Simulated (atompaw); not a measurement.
## Pseudopotential generation for hafnium (Hf): PAW (atompaw), PBEsol, scalar-relativistic.

Hf, PAW, made with atompaw 4.2.0.5 (PBEsol, scalar-relativistic). Core [Xe] 4f14, reference 5d2 6s1.75 6p0.25. Waves: 6s (bound): rc 3.00 bohr; 6s channel at 0.4 Ry: rc 3.00 bohr; 6p (bound): rc 3.00 bohr; 6p channel at 3.5 Ry: rc 3.00 bohr; 5d (bound): rc 3.00 bohr; 5d channel at 3.5 Ry: rc 3.00 bohr. Local part: bessel scheme, radius 2.80 bohr. Core correction: smooth core density matched at 1.95 bohr. Augmentation charge: sinc compensation charge, radius 2.45 bohr; PAW radius 3.00 bohr; waves and projectors: custom rrkj gramschmidtortho.

What the tests gave:

- Cutoffs needed: 10 Ry and 12 Ry (the cutoffs (Ry, on a coarse ladder) from which the occupation-weighted sum of valence levels, in a spherical-Bessel basis at the reference potential, stays within 10 and 1 mRy of its value at 400 Ry)
- Ghost test: no extra level below or beside the all-electron valence levels (s, p, d, f tested) (spherical-Bessel basis up to 400 Ry, 20 bohr box)
- Lowest eigenvalue of the overlap operator: 0.41 (s channel)
- Overlap eigenvalues printed by atompaw (projector basis): 0.212, 0.291, 0.413, 1.34, 18.2, 20.6
- Share of each valence orbital outside the PAW sphere: 6s 59 %, 6p 88 %, 5d 26 %

Generation and tests took about 14 s on one core of a shared server CPU.
